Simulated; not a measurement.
The structure below was handed to an optimiser as a first guess. SiCl3(OH), start shape: square pyramidal with the centre at the apex.

```xyz
6

Si     0.0000     0.3296     0.5717
Cl     1.8646     0.3296    -0.2978
Cl     0.0000     2.1942    -0.2978
Cl    -1.8646     0.3296    -0.2978
O      0.0000    -1.2199    -0.1509
H      0.0000    -1.9630     0.4726
```
Charge 0, spin multiplicity 1.

Level of theory: B3LYP (VWN5)/def2-TZVP, restricted.

After 18 energy evaluations the energy has fallen by 164.0 kcal/mol and the intended bonds are there, in a shape that is tetrahedral. The end point (Cs): minimum.

Final distances Si1–Cl2 2.046 Å, Si1–Cl3 2.046 Å, Si1–Cl4 2.030 Å, Si1–O5 1.622 Å; angles at Si1 107, 108, 110, 110, 111, 111°.

Bonds are judged by distance (1.2 times the sum of covalent radii, 1.32 for bridging hydrogen, 1.5 where pieces are held stiffly; atoms across a flat four-ring of two O, N, S or halogen bridges, and doubly bridged s-block atoms, are not joined).
